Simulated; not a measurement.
# Molecular dynamics of CH4BFO

The input (input.yaml):

```yaml
crystal:
  periodic: [false, false, false]
  atoms:
    - { symbol: C, position_ang: [0.099165, 0.732115, 0.184967] }
    - { symbol: O, position_ang: [-0.99739, -0.21579, -0.517989] }
    - { symbol: B, position_ang: [0.14811, -0.912594, 0.07093] }
    - { symbol: F, position_ang: [1.057561, -1.42716, -0.81449] }
    - { symbol: H, position_ang: [-0.248136, 1.206154, 1.099453] }
    - { symbol: H, position_ang: [-0.758875, 0.97583, -0.685686] }
    - { symbol: H, position_ang: [0.887389, 1.086982, -0.48613] }
    - { symbol: H, position_ang: [-0.095824, -1.502537, 1.093045] }
basis:
  gaussian: { orbitals: cc-pVDZ }
hamiltonian:
  xc: pbe0
md:
  timestep: 0.5
  n_steps: 200
  ensemble: nve
  temperature: 300.0
  initial_velocities: maxwell_boltzmann
  seed: 10893
```

Run as:

```bash
$ dft run input.yaml --threads 1 --pin off --max-ram 2048MiB --backend cpu --events-out ev --progress --plain --runs-dir out
```

It starts at the highest image of a converged band. Of that band: The profile has 2 maxima (images 3, 5) with wells between them (image 4): this band takes more than one step, which may be the mechanism or a detour left from its start path. Neighbouring images differ by up to 3.0 eV, so the band resolves the path poorly. A vibrational analysis at the climbing image gives one clearly imaginary mode, 1488i cm⁻¹: a first-order saddle point.

Output, in part (one step line in 4, the closing report, with atoms numbered from 0):

```
md step     0: t =     0.00 fs  T =   300.0 K  F+E_penalty+E_count = -6534.28763334 eV  E_kin = 0.232668 eV  conserved = -6534.05496534 eV  (25 SCF iters)
md step     4: t =     2.00 fs  T =   251.6 K  F+E_penalty+E_count = -6534.24970444 eV  E_kin = 0.195131 eV  conserved = -6534.05457375 eV  (25 SCF iters)
md step     8: t =     4.00 fs  T =   194.7 K  F+E_penalty+E_count = -6534.20549851 eV  E_kin = 0.150973 eV  conserved = -6534.05452586 eV  (27 SCF iters)
md step    12: t =     6.00 fs  T =   152.1 K  F+E_penalty+E_count = -6534.17264122 eV  E_kin = 0.117978 eV  conserved = -6534.05466279 eV  (26 SCF iters)
md step    16: t =     8.00 fs  T =    98.6 K  F+E_penalty+E_count = -6534.13082457 eV  E_kin = 0.076473 eV  conserved = -6534.05435144 eV  (26 SCF iters)
md step    20: t =    10.00 fs  T =   109.7 K  F+E_penalty+E_count = -6534.13941847 eV  E_kin = 0.085094 eV  conserved = -6534.05432409 eV  (26 SCF iters)
md step    24: t =    12.00 fs  T =   199.9 K  F+E_penalty+E_count = -6534.20952592 eV  E_kin = 0.155059 eV  conserved = -6534.05446695 eV  (25 SCF iters)
md step    28: t =    14.00 fs  T =   341.2 K  F+E_penalty+E_count = -6534.31887814 eV  E_kin = 0.264620 eV  conserved = -6534.05425833 eV  (26 SCF iters)
md step    32: t =    16.00 fs  T =   594.6 K  F+E_penalty+E_count = -6534.51545589 eV  E_kin = 0.461177 eV  conserved = -6534.05427850 eV  (25 SCF iters)
md step    36: t =    18.00 fs  T =   988.5 K  F+E_penalty+E_count = -6534.82099432 eV  E_kin = 0.766651 eV  conserved = -6534.05434372 eV  (24 SCF iters)
md step    40: t =    20.00 fs  T =  1491.4 K  F+E_penalty+E_count = -6535.21280399 eV  E_kin = 1.156705 eV  conserved = -6534.05609927 eV  (24 SCF iters)
md step    44: t =    22.00 fs  T =  1753.7 K  F+E_penalty+E_count = -6535.41642512 eV  E_kin = 1.360096 eV  conserved = -6534.05632902 eV  (24 SCF iters)
md step    48: t =    24.00 fs  T =  1784.6 K  F+E_penalty+E_count = -6535.44002260 eV  E_kin = 1.384067 eV  conserved = -6534.05595582 eV  (24 SCF iters)
md step    52: t =    26.00 fs  T =  1739.7 K  F+E_penalty+E_count = -6535.40523203 eV  E_kin = 1.349215 eV  conserved = -6534.05601654 eV  (24 SCF iters)
md step    56: t =    28.00 fs  T =  1593.5 K  F+E_penalty+E_count = -6535.29008446 eV  E_kin = 1.235887 eV  conserved = -6534.05419795 eV  (24 SCF iters)
md step    60: t =    30.00 fs  T =  1639.1 K  F+E_penalty+E_count = -6535.32599029 eV  E_kin = 1.271235 eV  conserved = -6534.05475508 eV  (25 SCF iters)
md step    64: t =    32.00 fs  T =  1823.3 K  F+E_penalty+E_count = -6535.46979587 eV  E_kin = 1.414107 eV  conserved = -6534.05568904 eV  (24 SCF iters)
md step    68: t =    34.00 fs  T =  1975.7 K  F+E_penalty+E_count = -6535.58870454 eV  E_kin = 1.532300 eV  conserved = -6534.05640437 eV  (24 SCF iters)
md step    72: t =    36.00 fs  T =  1911.0 K  F+E_penalty+E_count = -6535.53961978 eV  E_kin = 1.482058 eV  conserved = -6534.05756139 eV  (24 SCF iters)
md step    76: t =    38.00 fs  T =  1363.1 K  F+E_penalty+E_count = -6535.11314139 eV  E_kin = 1.057155 eV  conserved = -6534.05598614 eV  (25 SCF iters)
md step    80: t =    40.00 fs  T =   795.6 K  F+E_penalty+E_count = -6534.66994455 eV  E_kin = 0.617014 eV  conserved = -6534.05293067 eV  (25 SCF iters)
md step    84: t =    42.00 fs  T =  1030.5 K  F+E_penalty+E_count = -6534.85291794 eV  E_kin = 0.799186 eV  conserved = -6534.05373203 eV  (25 SCF iters)
md step    88: t =    44.00 fs  T =  1821.9 K  F+E_penalty+E_count = -6535.47047925 eV  E_kin = 1.412985 eV  conserved = -6534.05749426 eV  (25 SCF iters)
md step    92: t =    46.00 fs  T =  2219.4 K  F+E_penalty+E_count = -6535.77853847 eV  E_kin = 1.721295 eV  conserved = -6534.05724345 eV  (25 SCF iters)
md step    96: t =    48.00 fs  T =  2247.2 K  F+E_penalty+E_count = -6535.79890562 eV  E_kin = 1.742875 eV  conserved = -6534.05603044 eV  (25 SCF iters)
md step   100: t =    50.00 fs  T =  2194.0 K  F+E_penalty+E_count = -6535.75883995 eV  E_kin = 1.701552 eV  conserved = -6534.05728752 eV  (24 SCF iters)
md step   104: t =    52.00 fs  T =  1773.6 K  F+E_penalty+E_count = -6535.42989486 eV  E_kin = 1.375528 eV  conserved = -6534.05436680 eV  (23 SCF iters)
md step   108: t =    54.00 fs  T =  1477.5 K  F+E_penalty+E_count = -6535.20086825 eV  E_kin = 1.145871 eV  conserved = -6534.05499686 eV  (24 SCF iters)
md step   112: t =    56.00 fs  T =  1441.8 K  F+E_penalty+E_count = -6535.17232751 eV  E_kin = 1.118220 eV  conserved = -6534.05410725 eV  (24 SCF iters)
md step   116: t =    58.00 fs  T =  1819.4 K  F+E_penalty+E_count = -6535.46641650 eV  E_kin = 1.411043 eV  conserved = -6534.05537316 eV  (24 SCF iters)
md step   120: t =    60.00 fs  T =  2274.0 K  F+E_penalty+E_count = -6535.82071708 eV  E_kin = 1.763632 eV  conserved = -6534.05708554 eV  (25 SCF iters)
md step   124: t =    62.00 fs  T =  2249.7 K  F+E_penalty+E_count = -6535.80195044 eV  E_kin = 1.744750 eV  conserved = -6534.05720049 eV  (24 SCF iters)
md step   128: t =    64.00 fs  T =  1701.2 K  F+E_penalty+E_count = -6535.37498140 eV  E_kin = 1.319371 eV  conserved = -6534.05561034 eV  (24 SCF iters)
md step   132: t =    66.00 fs  T =  1135.8 K  F+E_penalty+E_count = -6534.93499789 eV  E_kin = 0.880912 eV  conserved = -6534.05408563 eV  (24 SCF iters)
md step   136: t =    68.00 fs  T =   986.1 K  F+E_penalty+E_count = -6534.81924065 eV  E_kin = 0.764803 eV  conserved = -6534.05443792 eV  (24 SCF iters)
md step   140: t =    70.00 fs  T =  1240.5 K  F+E_penalty+E_count = -6535.01641099 eV  E_kin = 0.962107 eV  conserved = -6534.05430424 eV  (24 SCF iters)
md step   144: t =    72.00 fs  T =  1724.6 K  F+E_penalty+E_count = -6535.39488736 eV  E_kin = 1.337493 eV  conserved = -6534.05739391 eV  (24 SCF iters)
md step   148: t =    74.00 fs  T =  1831.0 K  F+E_penalty+E_count = -6535.47629741 eV  E_kin = 1.420061 eV  conserved = -6534.05623661 eV  (24 SCF iters)
md step   152: t =    76.00 fs  T =  1803.1 K  F+E_penalty+E_count = -6535.45465937 eV  E_kin = 1.398447 eV  conserved = -6534.05621213 eV  (24 SCF iters)
md step   156: t =    78.00 fs  T =  1658.0 K  F+E_penalty+E_count = -6535.34176064 eV  E_kin = 1.285893 eV  conserved = -6534.05586729 eV  (24 SCF iters)
md step   160: t =    80.00 fs  T =  1542.6 K  F+E_penalty+E_count = -6535.25043445 eV  E_kin = 1.196341 eV  conserved = -6534.05409372 eV  (24 SCF iters)
md step   164: t =    82.00 fs  T =  1745.5 K  F+E_penalty+E_count = -6535.40981590 eV  E_kin = 1.353747 eV  conserved = -6534.05606878 eV  (24 SCF iters)
md step   168: t =    84.00 fs  T =  1926.1 K  F+E_penalty+E_count = -6535.54977545 eV  E_kin = 1.493788 eV  conserved = -6534.05598764 eV  (24 SCF iters)
md step   172: t =    86.00 fs  T =  2045.2 K  F+E_penalty+E_count = -6535.64350754 eV  E_kin = 1.586140 eV  conserved = -6534.05736710 eV  (24 SCF iters)
md step   176: t =    88.00 fs  T =  1808.1 K  F+E_penalty+E_count = -6535.45775648 eV  E_kin = 1.402268 eV  conserved = -6534.05548891 eV  (24 SCF iters)
md step   180: t =    90.00 fs  T =  1572.6 K  F+E_penalty+E_count = -6535.27476215 eV  E_kin = 1.219677 eV  conserved = -6534.05508558 eV  (24 SCF iters)
md step   184: t =    92.00 fs  T =  1533.2 K  F+E_penalty+E_count = -6535.24436938 eV  E_kin = 1.189065 eV  conserved = -6534.05530415 eV  (24 SCF iters)
md step   188: t =    94.00 fs  T =  1654.1 K  F+E_penalty+E_count = -6535.33775281 eV  E_kin = 1.282817 eV  conserved = -6534.05493618 eV  (24 SCF iters)
md step   192: t =    96.00 fs  T =  1927.4 K  F+E_penalty+E_count = -6535.55174762 eV  E_kin = 1.494846 eV  conserved = -6534.05690118 eV  (24 SCF iters)
md step   196: t =    98.00 fs  T =  1857.4 K  F+E_penalty+E_count = -6535.49758673 eV  E_kin = 1.440523 eV  conserved = -6534.05706328 eV  (24 SCF iters)
md step   200: t =   100.00 fs  T =  1472.6 K  F+E_penalty+E_count = -6535.19637880 eV  E_kin = 1.142083 eV  conserved = -6534.05429590 eV  (26 SCF iters)
Total energy: -6535.19640116 eV, -240.1640380273 hartree
Atom 0 at    -0.159111     0.340876     0.213289 Å, force    -4.573944     3.291839    -0.773103 eV/Å
Atom 1 at    -1.386154     0.478607    -0.770032 Å, force     1.097694    -0.121634     1.818572 eV/Å
Atom 2 at     0.763406    -0.827534     0.155520 Å, force     3.722224    -2.515445    -0.359229 eV/Å
Atom 3 at     1.235380    -1.798627    -0.737938 Å, force    -1.738094     1.836445     1.039536 eV/Å
Atom 4 at    -0.604789     0.257182     1.281031 Å, force     0.751351     0.377736    -1.285579 eV/Å
Atom 5 at    -2.257702     0.672376    -0.291484 Å, force     2.234696    -0.376268    -0.352251 eV/Å
Atom 6 at     0.475730     1.374138     0.168119 Å, force    -1.221586    -2.312363     0.231083 eV/Å
Atom 7 at     1.469298    -0.807806     1.175996 Å, force    -0.272340    -0.180310    -0.319029 eV/Å
Dipole moment:    -0.233326     0.277309     0.469945 e Å
```

All steps were run. The conserved energy stayed within 0.38 meV per atom of its start (net change 0.084 meV per atom), so the integration is sound. The kinetic energy rose, since the run started high on the potential surface and went downhill. A run of 0.1 ps of so small a system gives no equilibrium averages. The orbitals stay closed-shell, which can raise the energy where a bond breaks towards radicals; this wasn't checked here.

Between its relaxed ends the band would form C1–B3, O2–H6 and break C1–H6, O2–B3. These pairs go: C1–B3 1.65 → 1.49 Å, O2–H6 1.23 → 1.01 Å, C1–H6 1.25 → 2.18 Å, O2–B3 1.46 → 2.68 Å. In the last frame they stand as after the step (other bonds may differ from the relaxed reactants and products). It ends as one piece, CH4BFO. Pairs count as bonded within 1.25 times the sum of covalent radii (0.12 Å more for H–H).

Last frame:

```xyz
8
Properties=species:S:1:pos:R:3
C -0.159 0.341 0.213
O -1.386 0.479 -0.770
B 0.763 -0.828 0.155
F 1.235 -1.799 -0.738
H -0.605 0.257 1.281
H -2.258 0.672 -0.291
H 0.476 1.374 0.168
H 1.469 -0.808 1.176
```

Time of the run: 12 min on 1 thread of Arm Neoverse N1, on a shared host, peak memory 0.14 GiB.
